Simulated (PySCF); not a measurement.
B3LYP has the VWN-RPA correlation part, as in Gaussian. 

All values below come from PySCF 2.14.0 with B3LYP-D3(BJ)/def2-TZVP.

```python
import json, numpy as np
from pyscf import gto, dft
from fastk import lowrank_exchange
atoms = """
N      2.122391    -0.314266    -0.035066
B      0.972429     0.141307    -0.093689
C     -0.496912     0.634270    -0.144370
N     -1.513597    -0.387664     0.191460
H      3.052416    -0.654378     0.004693
H     -0.723795     1.026978    -1.139079
H     -0.628814     1.482021     0.533172
H     -1.436436    -1.176850    -0.440199
H     -1.347682    -0.751420     1.123080
"""
def scf(charge, spin, dm0=None):
    mol = gto.M(atom=atoms, basis='def2-tzvp', ecp={}, charge=charge, spin=spin, verbose=4, max_memory=3780)
    mf = dft.KS(mol, xc='b3lyp').density_fit(auxbasis="def2-universal-jkfit")
    mf.disp = 'd3bj'
    mf.grids.level = 3
    mf.conv_tol = 1e-8
    mf.max_cycle = 60
    mf.kernel(dm0)
    if not mf.converged:
        mf = mf.newton().run(mf.mo_coeff, mf.mo_occ).undo_soscf()
    return mf
mf = scf(0, 0)
lowrank_exchange(mf)  # same exchange matrices as the stock routine, built faster for response steps
e, occ = np.ravel(mf.mo_energy), np.ravel(mf.mo_occ)
ev = 27.211386245988
occupied, empty = np.sort(e[occ > 0]) * ev, np.sort(e[occ == 0]) * ev
print("highest occupied levels (eV):", np.round(occupied[-6:], 3))
print("lowest empty levels (eV):", np.round(empty[:6], 3))
res = dict(converged=bool(mf.converged), energy=mf.e_tot, dispersion=float(mf.get_dispersion()) if mf.do_disp() else 0.0, nlc=bool(mf.do_nlc()), nao=mf.mol.nao, cycles=mf.cycles,
           occupied=occupied[-8:].tolist(), empty=empty[:8].tolist(), dipole=mf.dip_moment().tolist(), s2=float(mf.spin_square()[0]),
           mulliken=mf.mulliken_pop(verbose=3)[1].tolist(), meta_lowdin=mf.mulliken_meta(verbose=3)[1].tolist())
mf.grids = dft.gen_grid.Grids(mf.mol).set(level=1).build()  # coarser grid for the response steps
for singlet, n in ((True, 6), (False, 3)):
    td = mf.TDA(); td.singlet = singlet; td.nstates = n; td.conv_tol = 1e-4; td.kernel(); td.analyze(verbose=3)
    res["singlets" if singlet else "triplets"] = dict(e=(td.e * ev).tolist(), converged=np.ravel(td.converged).tolist(), f=td.oscillator_strength().tolist() if singlet else None)
dm = mf.make_rdm1()
res["vertical"] = []
for charge, spin in [(1, 1)]:
    ion = scf(charge, spin, np.array([dm / 2, dm / 2]) if dm.ndim == 2 else dm.sum(0))
    res["vertical"].append(dict(charge=charge, spin=spin, energy=ion.e_tot, converged=bool(ion.converged), s2=float(ion.spin_square()[0]), homo=float(np.ravel(ion.mo_energy)[np.ravel(ion.mo_occ) > 0].max() * ev)))
json.dump(res, open("result.json", "w"))
```

Output (fastk is a local helper that only speeds up exchange builds; the second block of atomic charges is the meta-Löwdin one):

```
nuclear repulsion = 99.3238769011508
number of shells = 64
number of NR pGTOs = 224
number of NR cGTOs = 154
basis = def2-tzvp
ecp = {}

******** <class 'pyscf.df.df_jk.DFRKS'> ********
method = DFRKS
initial guess = minao
damping factor = 0
level_shift factor = 0
DIIS = <class 'pyscf.scf.diis.CDIIS'>
diis_start_cycle = 1
diis_space = 8
diis_damp = 0
SCF conv_tol = 1e-08
SCF conv_tol_grad = None
SCF max_cycles = 60
direct_scf = False
XC library pyscf.dft.libxc version 7.1.2
    S. Lehtola, C. Steigemann, M. J. T. Oliveira, and M. A. L. Marques,  SoftwareX 7, 1–5 (2018)
XC functionals = b3lyp
    P. J. Stephens, F. J. Devlin, C. F. Chabalowski, and M. J. Frisch,  J. Phys. Chem. 98, 11623 (1994)
radial grids:
    Treutler-Ahlrichs [JCP 102, 346 (1995); DOI:10.1063/1.469408] (M4) radial grids

becke partition: Becke, JCP 88, 2547 (1988); DOI:10.1063/1.454033
grids dens level: 3
symmetrized grids: False
small_rho_cutoff = 0
Initial guess from minao.
tot grids = 105008
******** <class 'pyscf.df.df.DF'> ********
auxbasis = def2-universal-jkfit
Calc dispersion correction with DFTD3.
Parameters: xc=b3lyp, version=d3bj, atm=False
init E= -175.814849323411
  HOMO = -0.30026249897332  LUMO = -0.0461852059812351  gap/eV = 6.91380
cycle= 1 E= -175.475818757329  delta_E= 0.339  |g|= 0.619  |ddm|= 2.25
  HOMO = -0.166557227277206  LUMO = 0.0239309711492357  gap/eV = 5.18345
cycle= 2 E= -175.303545207028  delta_E= 0.172  |g|= 1.06  |ddm|= 1.15
  HOMO = -0.23201834638833  LUMO = 0.0105835253057318  gap/eV = 6.60153
cycle= 3 E= -175.551508378348  delta_E= -0.248  |g|= 0.198  |ddm|= 0.67
  HOMO = -0.256738532978169  LUMO = 0.00351211245223837  gap/eV = 7.08178
cycle= 4 E= -175.561088090017  delta_E= -0.00958  |g|= 0.049  |ddm|= 0.171
  HOMO = -0.24937044440631  LUMO = 0.00557279905657992  gap/eV = 6.93736
cycle= 5 E= -175.561535725495  delta_E= -0.000448  |g|= 0.0173  |ddm|= 0.0389
  HOMO = -0.250985450502705  LUMO = 0.0058192429118904  gap/eV = 6.98801
cycle= 6 E= -175.561599438881  delta_E= -6.37e-05  |g|= 0.00384  |ddm|= 0.0137
  HOMO = -0.25074378236568  LUMO = 0.00569703494723761  gap/eV = 6.97811
cycle= 7 E= -175.561602558264  delta_E= -3.12e-06  |g|= 0.00085  |ddm|= 0.00338
  HOMO = -0.250712012405058  LUMO = 0.00570861633967823  gap/eV = 6.97756
cycle= 8 E= -175.561602715777  delta_E= -1.58e-07  |g|= 0.000236  |ddm|= 0.000603
  HOMO = -0.250707237634233  LUMO = 0.00571727277936773  gap/eV = 6.97767
cycle= 9 E= -175.561602729354  delta_E= -1.36e-08  |g|= 3.01e-05  |ddm|= 0.000218
  HOMO = -0.250710213981405  LUMO = 0.00571523495185211  gap/eV = 6.97769
cycle= 10 E= -175.561602729609  delta_E= -2.55e-10  |g|= 5.34e-06  |ddm|= 5.21e-05
  HOMO = -0.250710254768249  LUMO = 0.00571555418850167  gap/eV = 6.97770
Extra cycle  E= -175.561602729608  delta_E= 7.96e-13  |g|= 6e-06  |ddm|= 1.04e-05
converged SCF energy = -175.561602729608
highest occupied levels (eV): [-12.214 -11.549 -10.701  -8.019  -7.898  -6.822]
lowest empty levels (eV): [0.156 0.67  1.108 1.696 2.048 2.129]
Calc dispersion correction with DFTD3.
Parameters: xc=b3lyp, version=d3bj, atm=False
Dipole moment(X, Y, Z, Debye):  0.48605, -0.39533,  0.08011
 ** Mulliken atomic charges  **
charge of    0N =     -0.21277
charge of    1B =     -0.14772
charge of    2C =     -0.08853
charge of    3N =     -0.47859
charge of    4H =      0.24896
charge of    5H =      0.12798
charge of    6H =      0.12800
charge of    7H =      0.21134
charge of    8H =      0.21133
 ** Mulliken atomic charges  **
charge of    0N =     -0.39700
charge of    1B =      0.13200
charge of    2C =     -0.21441
charge of    3N =     -0.49807
charge of    4H =      0.26888
charge of    5H =      0.13675
charge of    6H =      0.13675
charge of    7H =      0.21755
charge of    8H =      0.21755
tot grids = 32960

******** <class 'pyscf.tdscf.rks.TDA'> for <class 'pyscf.df.df_jk.DFRKS'> ********
nstates = 6 singlet
deg_eia_thresh = 1.000e-03
wfnsym = None
conv_tol = 0.0001
eigh lindep = 1e-12
eigh level_shift = 0
eigh max_cycle = 100

Excitation energies (eV)
[5.86077036 6.61850054 6.80548992 6.85524323 7.13459737 7.32704864]

** Singlet excitation energies and oscillator strengths **
Excited State   1:      5.86077 eV    211.55 nm  f=0.0241
Excited State   2:      6.61850 eV    187.33 nm  f=0.0414
Excited State   3:      6.80549 eV    182.18 nm  f=0.0019
Excited State   4:      6.85524 eV    180.86 nm  f=0.0009
Excited State   5:      7.13460 eV    173.78 nm  f=0.0214
Excited State   6:      7.32705 eV    169.21 nm  f=0.0431

******** <class 'pyscf.tdscf.rks.TDA'> for <class 'pyscf.df.df_jk.DFRKS'> ********
nstates = 3 triplet
deg_eia_thresh = 1.000e-03
wfnsym = None
conv_tol = 0.0001
eigh lindep = 1e-12
eigh level_shift = 0
eigh max_cycle = 100

Excitation energies (eV)
[5.41658647 6.11588641 6.29486258]

** Triplet excitation energies and oscillator strengths **
Excited State   1:      5.41659 eV    228.90 nm  f=0.0000
Excited State   2:      6.11589 eV    202.72 nm  f=0.0000
Excited State   3:      6.29486 eV    196.96 nm  f=0.0000

nuclear repulsion = 99.3238769011508
number of shells = 64
number of NR pGTOs = 224
number of NR cGTOs = 154
basis = def2-tzvp
ecp = {}

******** <class 'pyscf.df.df_jk.DFUKS'> ********
method = DFUKS
initial guess = minao
damping factor = 0
level_shift factor = 0
DIIS = <class 'pyscf.scf.diis.CDIIS'>
diis_start_cycle = 1
diis_space = 8
diis_damp = 0
SCF conv_tol = 1e-08
SCF conv_tol_grad = None
SCF max_cycles = 60
direct_scf = False
number electrons alpha = 15  beta = 14
XC library pyscf.dft.libxc version 7.1.2
    S. Lehtola, C. Steigemann, M. J. T. Oliveira, and M. A. L. Marques,  SoftwareX 7, 1–5 (2018)
XC functionals = b3lyp
    P. J. Stephens, F. J. Devlin, C. F. Chabalowski, and M. J. Frisch,  J. Phys. Chem. 98, 11623 (1994)
radial grids:
    Treutler-Ahlrichs [JCP 102, 346 (1995); DOI:10.1063/1.469408] (M4) radial grids

becke partition: Becke, JCP 88, 2547 (1988); DOI:10.1063/1.454033
grids dens level: 3
symmetrized grids: False
small_rho_cutoff = 0
tot grids = 105008
******** <class 'pyscf.df.df.DF'> ********
auxbasis = def2-universal-jkfit
Calc dispersion correction with DFTD3.
Parameters: xc=b3lyp, version=d3bj, atm=False
init E= -175.561602729608
  alpha nocc = 15  HOMO = -0.250709898434808  LUMO = 0.00571543991774703
  beta  nocc = 14  HOMO = -0.290237079061245  LUMO = -0.250709898434808

WARN: HOMO -0.250709898434808 >= LUMO -0.250709898434808

cycle= 1 E= -175.1331174241  delta_E= 0.428  |g|= 0.371  |ddm|= 0.58
  alpha nocc = 15  HOMO = -0.480919711177173  LUMO = -0.255757143674753

WARN: beta  nocc = 14  HOMO -0.480292810559717 >= LUMO -0.479320906183497

WARN: HOMO -0.480292810559717 >= LUMO -0.479320906183497

cycle= 2 E= -174.686785779957  delta_E= 0.446  |g|= 1.01  |ddm|= 0.882
  alpha nocc = 15  HOMO = -0.56803577385638  LUMO = -0.226625392726255
  beta  nocc = 14  HOMO = -0.531983391368792  LUMO = -0.482362627382745
  HOMO = -0.531983391369  LUMO = -0.482362627383  gap/eV = 1.35025
cycle= 3 E= -175.169826362385  delta_E= -0.483  |g|= 0.29  |ddm|= 0.754
  alpha nocc = 15  HOMO = -0.512193123129255  LUMO = -0.210735643432916
  beta  nocc = 14  HOMO = -0.483206688694404  LUMO = -0.464320143716726
  HOMO = -0.483206688694  LUMO = -0.464320143717  gap/eV = 0.51393
cycle= 4 E= -175.209757954794  delta_E= -0.0399  |g|= 0.0704  |ddm|= 0.174
  alpha nocc = 15  HOMO = -0.494739892848132  LUMO = -0.202272329928864
  beta  nocc = 14  HOMO = -0.481906736736273  LUMO = -0.44794771514373
  HOMO = -0.481906736736  LUMO = -0.447947715144  gap/eV = 0.92407
cycle= 5 E= -175.21187389805  delta_E= -0.00212  |g|= 0.0567  |ddm|= 0.11
  alpha nocc = 15  HOMO = -0.501122530380261  LUMO = -0.204732603577586
  beta  nocc = 14  HOMO = -0.495328098667894  LUMO = -0.445102696655246
  HOMO = -0.495328098668  LUMO = -0.445102696655  gap/eV = 1.36670
cycle= 6 E= -175.213212004394  delta_E= -0.00134  |g|= 0.0329  |ddm|= 0.0413
  alpha nocc = 15  HOMO = -0.506861166791568  LUMO = -0.203888748064596
  beta  nocc = 14  HOMO = -0.498124087020745  LUMO = -0.443702993012893
  HOMO = -0.498124087021  LUMO = -0.443702993013  gap/eV = 1.48087
cycle= 7 E= -175.213808503469  delta_E= -0.000596  |g|= 0.0126  |ddm|= 0.0174
  alpha nocc = 15  HOMO = -0.509932088570777  LUMO = -0.203232683831095
  beta  nocc = 14  HOMO = -0.4983791428859  LUMO = -0.441875390278444
  HOMO = -0.498379142886  LUMO = -0.441875390278  gap/eV = 1.53755
cycle= 8 E= -175.213956626307  delta_E= -0.000148  |g|= 0.00868  |ddm|= 0.022
  alpha nocc = 15  HOMO = -0.51149177133148  LUMO = -0.202824176903963
  beta  nocc = 14  HOMO = -0.498256777765533  LUMO = -0.44093677755612
  HOMO = -0.498256777766  LUMO = -0.440936777556  gap/eV = 1.55976
cycle= 9 E= -175.214006435202  delta_E= -4.98e-05  |g|= 0.00541  |ddm|= 0.0112
  alpha nocc = 15  HOMO = -0.513241633576653  LUMO = -0.202636383766539
  beta  nocc = 14  HOMO = -0.498396350410529  LUMO = -0.440629483342182
  HOMO = -0.498396350411  LUMO = -0.440629483342  gap/eV = 1.57192
cycle= 10 E= -175.214028548039  delta_E= -2.21e-05  |g|= 0.000529  |ddm|= 0.00646
  alpha nocc = 15  HOMO = -0.513519237130788  LUMO = -0.202653174054316
  beta  nocc = 14  HOMO = -0.498468846347564  LUMO = -0.440583288733515
  HOMO = -0.498468846348  LUMO = -0.440583288734  gap/eV = 1.57515
cycle= 11 E= -175.214029145137  delta_E= -5.97e-07  |g|= 0.000373  |ddm|= 0.0012
  alpha nocc = 15  HOMO = -0.513479156430996  LUMO = -0.202637506010712
  beta  nocc = 14  HOMO = -0.498419216322554  LUMO = -0.440551922769698
  HOMO = -0.498419216323  LUMO = -0.44055192277  gap/eV = 1.57465
cycle= 12 E= -175.214029287813  delta_E= -1.43e-07  |g|= 9.91e-05  |ddm|= 0.000493
  alpha nocc = 15  HOMO = -0.513527998582168  LUMO = -0.202633859664981
  beta  nocc = 14  HOMO = -0.498408299638439  LUMO = -0.440534155322542
  HOMO = -0.498408299638  LUMO = -0.440534155323  gap/eV = 1.57484
cycle= 13 E= -175.21402930559  delta_E= -1.78e-08  |g|= 2.57e-05  |ddm|= 0.0003
  alpha nocc = 15  HOMO = -0.513529357521291  LUMO = -0.202637092455006
  beta  nocc = 14  HOMO = -0.498413070087437  LUMO = -0.440542006900333
  HOMO = -0.498413070087  LUMO = -0.4405420069  gap/eV = 1.57475
cycle= 14 E= -175.214029306303  delta_E= -7.13e-10  |g|= 1.86e-05  |ddm|= 5.22e-05
  alpha nocc = 15  HOMO = -0.513533460277033  LUMO = -0.202633950106025
  beta  nocc = 14  HOMO = -0.498411779801303  LUMO = -0.440535974906187
  HOMO = -0.498411779801  LUMO = -0.440535974906  gap/eV = 1.57488
Extra cycle  E= -175.214029304964  delta_E= 1.34e-09  |g|= 5.38e-05  |ddm|= 4.79e-05
converged SCF energy = -175.214029304964  <S^2> = 0.76221186  2S+1 = 2.0121748
```

Cost: roughly 80 core-seconds.
